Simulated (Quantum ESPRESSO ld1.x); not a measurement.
Question: All-electron atom: the actinium ion Ac2+ in [Rn] 7s1. Calculated with ld1.x of Quantum ESPRESSO 7.5: Dirac Kohn-Sham, revPBE, spin-unpolarised, spherical densities, point nucleus. Some entries of the table are withheld. Estimate them.

| orbital | occ. | eigenvalue (hartree) | <1/r> (bohr^-1) | r(max) (bohr) |
|---|---|---|---|---|
| 1s1/2 | 2 | -3928.78 | 116.1 | 0.0086 |
| 2s1/2 | 2 | -724.902 | 29.12 | 0.051 |
| 2p1/2 | 2 | -698.054 | 29.01 | 0.037 |
| 2p3/2 | 4 | -578.572 | 21.93 | 0.045 |
| 3s1/2 | 2 | -181.111 | 10.62 | 0.144 |
| 3p1/2 | 2 | -168.967 | 10.52 | (1) |
| 3p3/2 | 4 | -141.682 | 8.649 | (2) |
| 3d3/2 | 4 | -122.303 | 8.552 | 0.116 |
| 3d5/2 | 6 | -116.678 | 8.163 | 0.121 |
| 4s1/2 | 2 | -45.3822 | 4.541 | 0.321 |
| 4p1/2 | 2 | -39.9763 | (3) | 0.318 |
| 4p3/2 | 4 | -32.9877 | (4) | 0.350 |
| 4d3/2 | 4 | -24.3340 | 3.600 | 0.339 |
| 4d5/2 | 6 | -23.0391 | 3.464 | 0.350 |
| 4f5/2 | 6 | -11.7006 | 3.180 | 0.301 |
| 4f7/2 | 8 | -11.3745 | 3.129 | 0.303 |
| 5s1/2 | 2 | -10.1298 | 1.982 | (5) |
| 5p1/2 | 2 | (6) | 1.868 | 0.697 |
| 5p3/2 | 4 | (7) | 1.633 | 0.767 |
| 5d3/2 | 4 | -3.58054 | (8) | 0.845 |
| 5d5/2 | 6 | -3.35376 | (9) | 0.865 |
| 6s1/2 | 2 | -1.99394 | 0.8280 | 1.47 |
| 6p1/2 | 2 | -1.42752 | 0.7304 | 1.61 |
| 6p3/2 | 4 | -1.17374 | 0.6402 | 1.79 |
| 7s1/2 | 1 | -0.53313 | 0.3417 | 3.40 |

Answer: 
(1) 3p1/2 r(max) (bohr): 0.133
(2) 3p3/2 r(max) (bohr): 0.150
(3) 4p1/2 <1/r> (bohr^-1): 4.427
(4) 4p3/2 <1/r> (bohr^-1): 3.785
(5) 5s1/2 r(max) (bohr): 0.675
(6) 5p1/2 eigenvalue (hartree): -8.09907
(7) 5p3/2 eigenvalue (hartree): -6.53285
(8) 5d3/2 <1/r> (bohr^-1): 1.403
(9) 5d5/2 <1/r> (bohr^-1): 1.353

The calculation behind this needed 1.6 s of wall time on one thread (processor not recorded).
